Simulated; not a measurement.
**Nudged elastic band run: Mo5S8**

The input (input.yaml):

```yaml
crystal:
  lattice:
    - [6.36, 0.0, 0.0]
    - [-3.18, 5.507922, 0.0]
    - [0.0, 0.0, 14.15]
  atoms:
    - { symbol: Mo, position: [0.00217835, 0.0029758, 0.18415153] }
    - { symbol: S, position: [0.32750538, 0.17256012, 0.30049099] }
    - { symbol: S, position: [0.33542988, 0.16463428, 0.07693998] }
    - { symbol: Mo, position: [0.00226303, 0.49780633, 0.18424372] }
    - { symbol: S, position: [0.32753143, 0.65346034, 0.30069896] }
    - { symbol: S, position: [0.33537825, 0.66947988, 0.07702601] }
    - { symbol: Mo, position: [0.50044964, -0.00037357, 0.18302919] }
    - { symbol: S, position: [0.84666131, 0.17256159, 0.30072184] }
    - { symbol: S, position: [0.83059729, 0.16469208, 0.07702868] }
    - { symbol: Mo, position: [0.49709048, 0.49788971, 0.18414871] }
    - { symbol: S, position: [0.83383053, 0.66622966, 0.2895111] }
    - { symbol: S, position: [0.83393678, 0.6661395, 0.07692248] }
    - { symbol: Mo, position: [0.50042734, -0.00034382, 0.37922109] }
basis:
  ecutwfc: 420.0
kpoints:
  mp_grid: { grid: [2, 2, 1] }
hamiltonian:
  xc: lda
scf:
  occupations: { method: gaussian, width: 0.05 }
  lower_state_search: "off"
neb:
  images: 5
  f_tol: 0.05
  initial_path: idpp
  max_iterations: 37
  spring: 10.0
  final_atoms:
    - { symbol: Mo, position: [-0.00290954, -0.00211033, 0.18414871] }
    - { symbol: S, position: [0.33383051, 0.16622962, 0.2895111] }
    - { symbol: S, position: [0.33393676, 0.16613946, 0.07692248] }
    - { symbol: Mo, position: [0.00044962, 0.49962639, 0.18302919] }
    - { symbol: S, position: [0.34666129, 0.67256155, 0.30072184] }
    - { symbol: S, position: [0.33059727, 0.66469204, 0.07702868] }
    - { symbol: Mo, position: [0.50226301, -0.00219371, 0.18424372] }
    - { symbol: S, position: [0.82753141, 0.1534603, 0.30069896] }
    - { symbol: S, position: [0.83537823, 0.16947984, 0.07702601] }
    - { symbol: Mo, position: [0.50217833, 0.50297576, 0.18415153] }
    - { symbol: S, position: [0.82750536, 0.67256008, 0.30049099] }
    - { symbol: S, position: [0.83542986, 0.66463424, 0.07693998] }
    - { symbol: Mo, position: [1.00042732, 0.49965614, 0.37922109] }
  order_check: true
```

Launched with:

```bash
$ dft run input.yaml --threads 1 --pin off --max-ram 3072MiB --backend cpu --events-out ev --progress --plain --runs-dir out
```

Output, in part (warnings, iteration lines):

```
NEB end point (image 0): max|allowed force component| = 1.050e-2 eV/Å (the criterion of neb.relax_end_points is 1.000e-2)
NEB end point (image 6): max|allowed force component| = 1.049e-2 eV/Å (the criterion of neb.relax_end_points is 1.000e-2)
NEB iter   1: max|band force component| = 1.708e0 eV/Å  barrier→ = 3.1148 eV  barrier← = 3.1148 eV  Δτ_max = 0.2000 Å  (106 SCF iters)
NEB iter   2: max|band force component| = 1.430e0 eV/Å  barrier→ = 2.4184 eV  barrier← = 2.4184 eV  Δτ_max = 0.2000 Å  (62 SCF iters)
NEB iter   3: max|band force component| = 1.736e0 eV/Å  barrier→ = 2.0094 eV  barrier← = 2.0094 eV  Δτ_max = 0.1003 Å  (59 SCF iters)
NEB iter   4: max|band force component| = 9.651e-1 eV/Å  barrier→ = 1.8329 eV  barrier← = 1.8329 eV  Δτ_max = 0.2000 Å  (54 SCF iters)
NEB iter   5: max|band force component| = 6.170e-1 eV/Å  barrier→ = 1.6486 eV  barrier← = 1.6486 eV  Δτ_max = 0.1920 Å  (55 SCF iters)
NEB iter   6: max|band force component| = 8.346e-1 eV/Å  barrier→ = 1.5726 eV  barrier← = 1.5726 eV  Δτ_max = 0.0620 Å  (59 SCF iters)
NEB iter   7: max|band force component| = 6.035e-1 eV/Å  barrier→ = 1.5755 eV  barrier← = 1.5755 eV  Δτ_max = 0.0979 Å  (58 SCF iters)
NEB iter   8: max|band force component| = 8.672e-1 eV/Å  barrier→ = 1.5604 eV  barrier← = 1.5604 eV  Δτ_max = 0.0475 Å  (62 SCF iters)
[... lines left out ...]
NEB iter  37: max|band force component| = 1.895e0 eV/Å  barrier→ = 0.9601 eV  barrier← = 0.9601 eV  CI = image 4  Δτ_max = 0.0997 Å  (53 SCF iters)
Error: NEB band did not converge after 37 iterations: max|band force component| = 1.89e0 eV/Å (threshold 5.0e-2); raise `neb.max_iterations` in a new run, which can start from the last band evaluated (`neb.initial_path`, with `crystal.atoms` and `neb.final_atoms` set to its first and last images), …
```

It did not converge within its limit. The band didn't meet its force threshold, so its energies are provisional: the largest band force was still 1.89 eV/Å, and over the last iterations the top moved between 0.66 and 1.08 eV. Limits of this set-up: coarse k mesh, slab without dipole correction.

Final band (atoms are numbered from 1 in the order of the input):

```json
{"image": "0", "path coordinate (Å)": "0.00", "energy (eV)": "0.00", "S2–Mo13 (Å)": "2.21", "Mo7–Mo13 (Å)": "2.78", "Mo4–Mo13 (Å)": "4.21"}
{"image": "1", "path coordinate (Å)": "0.90", "energy (eV)": "0.51", "S2–Mo13 (Å)": "2.20", "Mo7–Mo13 (Å)": "2.73", "Mo4–Mo13 (Å)": "3.60"}
{"image": "2", "path coordinate (Å)": "1.80", "energy (eV)": "0.68", "S2–Mo13 (Å)": "2.16", "Mo7–Mo13 (Å)": "2.79", "Mo4–Mo13 (Å)": "3.03"}
{"image": "3", "path coordinate (Å)": "2.68", "energy (eV)": "0.26", "S2–Mo13 (Å)": "2.17", "Mo7–Mo13 (Å)": "2.84", "Mo4–Mo13 (Å)": "2.86"}
{"image": "4", "path coordinate (Å)": "3.69", "energy (eV)": "0.96", "S2–Mo13 (Å)": "2.25", "Mo7–Mo13 (Å)": "3.10", "Mo4–Mo13 (Å)": "2.72"}
{"image": "5", "path coordinate (Å)": "4.58", "energy (eV)": "0.56", "S2–Mo13 (Å)": "3.14", "Mo7–Mo13 (Å)": "3.62", "Mo4–Mo13 (Å)": "2.75"}
{"image": "6", "path coordinate (Å)": "5.47", "energy (eV)": "0.00", "S2–Mo13 (Å)": "3.88", "Mo7–Mo13 (Å)": "4.21", "Mo4–Mo13 (Å)": "2.78"}
```

Time of the run: 25 min on 1 thread of Arm Neoverse V1, on a shared host, peak memory 0.95 GiB.
